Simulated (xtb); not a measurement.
xtb input (GFN2-xTB):

```bash
xtb mol.xyz --gfn 2 --sp --chrg -1 --uhf 1
```
mol.xyz:
```
6

Si    -1.52844235    -0.59639633     0.07234357
Ge     0.72022193     0.28693164    -0.03474156
H     -2.25016024    -0.03933995    -1.14584848
H     -2.24052846     0.21391062     1.14543090
H      1.41590051    -0.63460543    -1.13725411
H      1.42587937    -0.37222897     1.23659161
```

End of the output:

```
         :::::::::::::::::::::::::::::::::::::::::::::::::::::
         ::                     SUMMARY                     ::
         :::::::::::::::::::::::::::::::::::::::::::::::::::::
         :: total energy              -5.819768367574 Eh    ::
         :: gradient norm              0.042481449530 Eh/a0 ::
         :: HOMO-LUMO gap              2.730669389342 eV    ::
         ::.................................................::
         :: SCC energy                -5.839568631716 Eh    ::
         :: -> isotropic ES            0.114578816290 Eh    ::
         :: -> anisotropic ES         -0.003674809882 Eh    ::
         :: -> anisotropic XC          0.001362612995 Eh    ::
         :: -> dispersion             -0.006508304192 Eh    ::
         :: repulsion energy           0.019800264142 Eh    ::
         :: add. restraining           0.000000000000 Eh    ::
         :: total charge              -1.000000000000 e     ::
         :::::::::::::::::::::::::::::::::::::::::::::::::::::

           -------------------------------------------------
          |                Property Printout                |
           -------------------------------------------------

    * Orbital Energies and Occupations

         #    Occupation            Energy/Eh            Energy/eV
      -------------------------------------------------------------
         1        2.0000           -0.4297708             -11.6947
         2        2.0000           -0.3282397              -8.9319
         3        2.0000           -0.2184755              -5.9450
         4        2.0000           -0.2069396              -5.6311
         5        2.0000           -0.1649488              -4.4885
         6        2.0000           -0.1289320              -3.5084
         7        1.0000           -0.0695129              -1.8915 (HOMO)
         8                          0.0308374               0.8391 (LUMO)
         9                          0.0623130               1.6956
        10                          0.0904991               2.4626
        11                          0.1194768               3.2511
        12                          0.1381146               3.7583
        13                          0.1694796               4.6118
        14                          0.1881042               5.1186
Note: The following floating-point exceptions are signalling: IEEE_UNDERFLOW_FLAG IEEE_DENORMAL
normal termination of xtb
        15                          0.2582628               7.0277
        16                          0.3403055               9.2602
        17                          0.3514937               9.5646
        18                          0.4602665              12.5245
       ...                                ...                  ...
        22                          1.4097751              38.3619
      -------------------------------------------------------------
                  HL-Gap            0.1003503 Eh            2.7307 eV
             Fermi-level           -0.0592801 Eh           -1.6131 eV

     #   Z          covCN         q      C6AA      α(0)
     1  14 Si       2.702     0.162   190.659    30.325
     2  32 Ge       2.711    -0.009   222.435    29.081
     3   1 H        0.896    -0.274    18.617     6.752
     4   1 H        0.896    -0.274    18.617     6.752
     5   1 H        0.901    -0.302    22.966     7.498
     6   1 H        0.901    -0.302    22.966     7.498

 Mol. C6AA /au·bohr⁶  :       2169.753764
 Mol. C8AA /au·bohr⁸  :     103354.576204
 Mol. α(0) /au        :         87.905170

Wiberg/Mayer (AO) data.
largest (>0.10) Wiberg bond orders for each atom

 ---------------------------------------------------------------------------
     #   Z sym  total        # sym  WBO       # sym  WBO       # sym  WBO
 ---------------------------------------------------------------------------
     1  14 Si   2.879 --     2 Ge   1.084     3 H    0.870     4 H    0.870
     2  32 Ge   2.886 --     1 Si   1.084     6 H    0.871     5 H    0.871
     3   1 H    0.925 --     1 Si   0.870
     4   1 H    0.925 --     1 Si   0.870
     5   1 H    0.909 --     2 Ge   0.871
     6   1 H    0.909 --     2 Ge   0.871
 ---------------------------------------------------------------------------

Topologies differ in total number of bonds
Writing topology from bond orders to xtbtopo.mol

molecular dipole:
                 x           y           z       tot (Debye)
 q only:        0.227       0.297      -0.034
   full:        0.423       0.520      -0.059       1.711
molecular quadrupole (traceless):
                xx          xy          yy          xz          yz          zz
 q only:       -9.883       3.668       8.832      -0.360      -0.886       1.051
  q+dip:       -9.876      -0.493       6.924       0.108      -0.442       2.952
   full:       -9.005      -1.081       4.712       0.175      -0.042       4.292

           -------------------------------------------------
          | TOTAL ENERGY               -5.819768367574 Eh   |
          | GRADIENT NORM               0.042481449530 Eh/α |
          | HOMO-LUMO GAP               2.730669389342 eV   |
           -------------------------------------------------

------------------------------------------------------------------------
------------------------------------------------------------------------
 total:
 SCF:
```
